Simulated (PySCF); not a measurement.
## Vibration and rotation of CmO

ROHF-CCSD(T) constants of CmO, nonet, about 7.1 electrons in the 5f shell (Mulliken) (basis Cm ANO-RCC-VDZP, O ANO-RCC-VDZP; spin-free X2C with a Gaussian nucleus; PySCF 2.14; masses 247.0703 and 15.9949 u):

- ωe: 806.1 cm⁻¹
- ωexe: 2.46 cm⁻¹
- Be: 0.32392 cm⁻¹
- αe: 0.00134 cm⁻¹
- De to Cm (5f7 6d1 7s2) + O: 6.63 eV

Problem. What force constant and bond length do these constants imply?

Solution. Reduced mass μred = 15.022 u; k = 5.8918×10⁻⁷·μred·ωe² (u, cm⁻¹, mdyn/Å) = 5.75 mdyn/Å; Re = √(16.8576/(μred·Be)) (u, cm⁻¹, Å) = 1.861 Å.

Problem. Estimate the centrifugal constant D from the Kratzer relation and find the Dunham coefficient a1.

Solution. D = 4Be³/ωe² = 2.09e-07 cm⁻¹; a1 = −1 − αeωe/(6Be²) = -2.72.

Correlated steps freeze 35 core orbitals. Correlated levels converge slowly with the basis: in double zeta they bind strong bonds too weakly, by up to about 1 eV, and carry superposition errors of some tenths. Spin–orbit coupling is left out, which matters for elements this heavy, above all for dissociation energies. With d or f electrons several states lie close, and the lowest PBE0 determinant need not be the measured ground state.
